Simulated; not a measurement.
Reactions of CH6GeO2Si, SMILES `[GeH3][CH]1O[SiH2]O1`.

Calculated with an electronic-structure code (gas phase, PBE0-D4/def2-TZVP geometries, no zero-point term in ΔE). CCSD(T)/CBS adds triple-zeta CCSD(T) − MP2 to the extrapolated MP2 energy (def2 sets, frozen cores). This one scheme is used for every species. def2 core potentials past Kr. For Ge, I outer-core shells are correlated without core-valence functions, which leaves a few kJ/mol of doubt a bond. Scalar relativity is left out up to krypton. Each species was taken in one conformer, which may not be the lowest.

Task: Order these by ΔE at CCSD(T)/CBS, lowest first. (Estimate.)
A. `[GeH3][CH]1O[SiH2]O1` + `O[SiH](F)F` → `F[SiH](F)[O][GeH3]` + `C1O[SiH2]O1`
B. `[GeH3][CH]1O[SiH2]O1` + `CNBF` → `C[N]([GeH3])BF` + `C1O[SiH2]O1`
C. `[GeH3][CH]1O[SiH2]O1` + `C#[C][GeH3]` → `[GeH3][C]#[C][GeH3]` + `C1O[SiH2]O1`
D. `[GeH3][CH]1O[SiH2]O1` + `[SiH3][SiH2]S` → `[SiH3][SiH2][S][GeH3]` + `C1O[SiH2]O1`
E. `[GeH3][CH]1O[SiH2]O1` + HI → `[GeH3][I]` + `C1O[SiH2]O1`
F. `[GeH3][CH]1O[SiH2]O1` + `CN([SiH3])[SiH3]` → `C[N]([SiH3])[GeH3]` + `[SiH3]C1O[SiH2]O1`

Result: E (-1.16 eV), D (-0.84 eV), A (-0.71 eV), C (-0.49 eV), B (-0.32 eV), F (+0.41 eV).

Largest T1 diagnostic: 0.013, for `[SiH3]C1O[SiH2]O1`.

Wall times of runs on species here (2 to 13 atoms): PBE0-D4/def2-TZVP relaxation (15 runs), 2 s to 3 min each; PBE0-D4/def2-TZVP vibrational analysis (12 runs), 3.6 s to 9.5 min each. They ran on 2 to 4 threads of various AMD EPYC, Arm Neoverse and Intel Xeon processors (where recorded). Some hosts were shared, and the program was a development build.
